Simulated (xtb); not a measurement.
C₅H₅In (SMILES [In+].c1cc[cH-]c1), singlet, at a GFN2-xTB geometry (such geometries of metal compounds can be far from the true shape).

The xtb input:
```
$ xtb mol.xyz --gfn 1 --alpb benzene --json

# file mol.xyz
11

In     0.67888364     0.06652861    -0.69612071
C     -0.46143151    -1.12339563     1.33101063
C     -1.46846475    -0.97907176     0.36270627
C     -1.74447993     0.39106146     0.22447001
C     -0.90803345     1.09352650     1.10733967
C     -0.11506591     0.15754054     1.79121939
H     -0.10797184    -2.05865723     1.74028790
H     -2.02090592    -1.78450338    -0.09907782
H     -2.54521715     0.81816594    -0.36166782
H     -0.95632523     2.15255020     1.31540836
H      0.54997521     0.37457570     2.61448844
```

**Question.** Predict the total energy from xtb with GFN1-xTB with ALPB(benzene).

**Answer.** -14.7967 Eh

**Question.** Predict the HOMO-LUMO gap from GFN1-xTB with ALPB(benzene).

**Answer.** 5.68 eV

**Question.** What partial charges in atom order does GFN1-xTB with ALPB(benzene) give?

**Answer.** In1 0.39, C2 -0.09, C3 -0.09, C4 -0.09, C5 -0.09, C6 -0.09, H7 0.01, H8 0.01, H9 0.01, H10 0.01, H11 0.01

**Question.** Give the dipole moment at the level GFN1-xTB with ALPB(benzene).

**Answer.** 4.75 D
